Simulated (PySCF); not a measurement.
CH8N2Si3, SMILES N[Si@@H]1N=C([SiH3])[SiH2]1. Heavy atoms are numbered as in [NH2:1][Si@@H:2]1[N:3]=[C:4]([SiH3:5])[SiH2:6]1. Hydrogens are named by the atom that carries them.

Coordinates come from a B3LYP-D3(BJ)/def2-SVP optimisation. The structure was generated by enumeration; whether it is a known compound was not checked. One conformer was computed; it need not be the lowest.

The numbers are results of M06-2X/def2-TZVP run with PySCF, not measurements.

ESP charges are fitted to the potential on shells at 1.4 to 2.0 van der Waals radii. Atomic charges (e), one atom of each kind:

| atom | ESP fit | Löwdin | Mulliken | IAO | meta-Löwdin |
|---|---|---|---|---|---|
| N1 (NH2) | -1.20 | -0.27 | -0.68 | -0.86 | -0.73 |
| Si2 (SiH) | 0.89 | 0.10 | 0.41 | 0.92 | 0.77 |
| N3 | -0.62 | 0.00 | -0.26 | -0.55 | -0.47 |
| C4 | 0.32 | -0.47 | -0.14 | -0.33 | -0.26 |
| Si5 (SiH3) | 0.17 | 0.28 | 0.20 | 0.63 | ___ |
| Si6 (SiH2) | -0.21 | 0.22 | 0.04 | 0.35 | ___ |
| H on N1 | 0.45 | 0.16 | 0.26 | 0.28 | ___ |
| H on Si2 | -0.13 | -0.03 | -0.02 | -0.13 | ___ |
| H on Si5 | -0.05 | -0.03 | -0.02 | -0.13 | -0.09 |
| H on Si6 | 0.01 | -0.03 | -0.01 | -0.10 | ___ |

Fill in the missing entries. (The exact figures need the calculation; the answer reports its results.)


- Si5 (SiH3), meta-Löwdin: 0.49
- Si6 (SiH2), meta-Löwdin: 0.25
- H on N1, meta-Löwdin: 0.24
- H on Si2, meta-Löwdin: -0.10
- H on Si6, meta-Löwdin: -0.08

Give the Mayer and Wiberg (Löwdin basis) orders of the bonds. (Estimate from the structure and the level; the computed values follow.)


```
bond     Mayer  Wiberg
-------  -----  ------
N1–Si2    1.16    1.58
Si2–N3    0.94    1.14
N3–C4     1.77    2.24
C4–Si5    0.91    1.13
Si2–Si6   0.95    1.00
C4–Si6    0.86    1.05
```
